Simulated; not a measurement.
Reactions of `B[SiH](F)Cl`.

Computed with an electronic-structure code on PBE0-D4/def2-TZVP structures; ΔE is electronic, products minus reactants. CBS: MP2 limit from def2 TZ/QZ plus the TZ coupled-cluster correction, frozen cores. This one scheme is used for every species. Elements past krypton have def2 core potentials. For Br, Ga, Ge, I, In, Se outer-core shells are correlated without core-valence functions, which leaves a few kJ/mol of doubt a bond. Scalar relativity is left out up to krypton. Each species was taken in one conformer, which may not be the lowest. Close contacts that the SMILES don't draw, and that count in the energies: S···B 2.09 Å in `B[SiH](F)[S][InH2]`; S···B 2.08 Å in `B[SiH](F)S`; I···B 2.62 Å in `B[SiH](F)I`; Se···B 2.25 Å in `B[SiH](F)[SeH]`.

Task: Order these by ΔE at CCSD(T)/CBS, lowest first. (An estimate is asked.)
A. `B[SiH](F)Cl` + `[F][Ge]([F])([F])[SeH]` → `B[SiH](F)[SeH]` + `[F][Ge]([F])([F])[Cl]`
B. `B[SiH](F)Cl` + `[SiH3][GaH][Cl]` → `B[SiH2]Cl` + `[F][Ga]([SiH3])[Cl]`
C. `B[SiH](F)Cl` + H₂S → `B[SiH](F)S` + HCl
D. `B[SiH](F)Cl` + `BCB` → `BC[SiH](F)Cl` + `BB`
E. `B[SiH](F)Cl` + `CC(F)OC=N` → `C[C@H](F)[Si@H](F)Cl` + `BOC=N`
F. `B[SiH](F)Cl` + HI → `B[SiH](F)I` + HCl
G. `B[SiH](F)Cl` + `C#CO[SiH2]Br` → `BO[SiH2]Br` + `C#C[SiH](F)Cl`
H. `B[SiH](F)Cl` + `[SH][InH2]` → `B[SiH](F)[S][InH2]` + HCl

Result: G (-73.1 kcal/mol), E (-38.8 kcal/mol), D (-6.3 kcal/mol), H (-2.6 kcal/mol), F (+0.4 kcal/mol), A (+4.8 kcal/mol), C (+7.9 kcal/mol), B (+10.2 kcal/mol).

Largest T1 diagnostic: 0.015, for `BOC=N`.

Wall-clock times of runs on species here (2 to 12 atoms): PBE0-D4/def2-TZVP relaxation (23 runs), 0.6 s to 1.7 min each; PBE0-D4/def2-TZVP vibrational analysis (20 runs), 1.5 s to 3.6 min each. They ran on 2 to 4 threads of various AMD EPYC, Arm Neoverse and Intel Xeon processors (where recorded). Some hosts were shared with other jobs. The program was a development build.
